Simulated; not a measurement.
Ta3+, configuration [Kr] 4d10 4f14 5p6 5d2 5f2 (not the ground configuration).

Calculated with a radial shooting solver on a logarithmic mesh with Libxc functionals: Dirac Kohn-Sham, BLYP, spin-unpolarised, spherical densities, point nucleus; open shells fill j = l - 1/2 first.

Energy parts (eV):
part                       energy
total                  -424986.18
kinetic                 477172.30
electron-nucleus      -1056749.74
Hartree                 163202.89
exchange-correlation     -8611.64

Orbitals (lengths in bohr, moments of r in powers of bohr):
| orbital | occ. | eigenvalue (eV) | <r^2> | <r> | small-component weight |
|---|---|---|---|---|---|
| 1s1/2 | 2 | -67337.80 | 0.0004785 | 0.01866 | 7.56e-02 |
| 2s1/2 | 2 | -11602.62 | 0.007314 | 0.07832 | 1.71e-02 |
| 2p1/2 | 2 | -11090.36 | 0.005231 | 0.06486 | 1.72e-02 |
| 2p3/2 | 4 | -9819.506 | 0.006435 | 0.07270 | 1.55e-02 |
| 3s1/2 | 2 | -2694.923 | 0.04785 | 0.2043 | 5.61e-03 |
| 3p1/2 | 2 | -2467.434 | 0.04396 | 0.1942 | 5.55e-03 |
| 3p3/2 | 4 | -2193.826 | 0.05059 | 0.2088 | 5.09e-03 |
| 3d3/2 | 4 | -1810.029 | 0.03931 | 0.1829 | 4.97e-03 |
| 3d5/2 | 6 | -1750.424 | 0.04113 | 0.1874 | 4.84e-03 |
| 4s1/2 | 2 | -588.1657 | 0.2378 | 0.4587 | 1.84e-03 |
| 4p1/2 | 2 | -494.4228 | 0.2459 | 0.4645 | 1.75e-03 |
| 4p3/2 | 4 | -431.4458 | 0.2818 | 0.4976 | 1.57e-03 |
| 4d3/2 | 4 | -277.4547 | 0.3091 | 0.5162 | 1.38e-03 |
| 4d5/2 | 6 | -265.8810 | 0.3227 | 0.5276 | 1.33e-03 |
| 5s1/2 | 0 | -118.4540 | 1.289 | 1.073 | 4.25e-04 |
| 5p1/2 | 2 | -90.1097 | 1.537 | 1.168 | 3.58e-04 |
| 5p3/2 | 4 | -80.2250 | 1.772 | 1.255 | 3.15e-04 |
| 4f5/2 | 6 | -74.0202 | 0.4783 | 0.6190 | 9.29e-04 |
| 4f7/2 | 8 | -71.9964 | 0.4928 | 0.6281 | 9.09e-04 |
| 5d3/2 | 2 | -41.6261 | 2.982 | 1.615 | 1.90e-04 |
| 5d5/2 | 0 | -40.4933 | 3.113 | 1.650 | 1.82e-04 |
| 6p1/2 | 0 | -26.7234 | 8.752 | 2.800 | 7.76e-05 |
| 6p3/2 | 0 | -24.9374 | 9.834 | 2.970 | 7.05e-05 |
| 6d3/2 | 0 | -15.5556 | 17.78 | 3.985 | 4.43e-05 |
| 6d5/2 | 0 | -15.3353 | 18.27 | 4.040 | 4.35e-05 |
| 5f5/2 | 2 | -13.5536 | 13.80 | 3.469 | 4.26e-05 |
| 5f7/2 | 0 | -13.5047 | 13.94 | 3.488 | 4.25e-05 |
| 6f5/2 | 0 | -7.4615 | 54.76 | 6.916 | 2.09e-05 |
| 6f7/2 | 0 | -7.4380 | 55.15 | 6.942 | 2.09e-05 |

The highest occupied level is 5f5/2 at -13.554 eV. The configuration is held as typed, so some empty levels lie below it. The density falls to 0.001 e/bohr^3 at r = 4.80 bohr.

Run time: the calculation behind this needed 0.28 s (wall time) on one thread (processor not recorded).
